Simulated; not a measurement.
Results of a calculation; reference values are marked as such.
Ionisation ladder of antimony, from Sb44+ to Sb50+. Each ion is in the ground configuration listed by NIST, and IE = E(next ion) - E(this ion), with E = 0 for the bare nucleus. Level of theory: non-relativistic Kohn-Sham, PBE, spin-polarised, spherical densities, point nucleus; open shells are filled with parallel spins first (spin-orbit coupling, left out, can overturn this in heavy ions); relativity is left out, which matters for an element this heavy (a radial shooting solver on a logarithmic mesh with Libxc functionals).

species,configuration,E (hartree),"IE, Delta-SCF (eV)",-e(HOMO) (eV),HOMO,<r> HOMO (bohr),"IE, NIST (eV)",kind,error (eV)
Sb44+,[He] 2s2 2p3,-4009.16801,7382.4,7274.4,2p up,0.104,7390,theory,-7.6
Sb45+,[He] 2s2 2p2,-3737.87015,7597.5,7490.2,2p up,0.104,7887,theory,-289.5
Sb46+,[He] 2s2 2p1,-3458.66693,7809.3,7704.2,2p up,0.103,8140,theory,-330.7
Sb47+,[He] 2s2,-3171.68222,8104.0,8025.8,2s,0.121,8455,theory,-351.0
Sb48+,[He] 2s1,-2873.86640,8305.9,8227.3,2s up,0.121,8669.5,theory,-363.6
Sb49+,[He],-2568.62951,34516,34203,1s,0.0296,35710.0,theory,-1193.5
Sb50+,1s1,-1300.17226,35379,35063,1s up,0.0294,36668.2,theory,-1288.7

Reference values: NIST Atomic Spectra Database (exp. = measured, semi-emp. = semi-empirical, theory = theoretical value adopted there). The ionisation energy per charge of the ion left behind rises most, in proportion, at Sb49+ ([He]), from 169.51 to 690.33 eV. Relativity is left out here, which matters for elements this heavy. Open shells are spherical and high-spin; term and fine-structure splittings are not resolved.

Timing: 7 timed runs behind this took 0.03 to 0.07 s of wall time each (median 0.06 s), on one thread (processor not recorded).
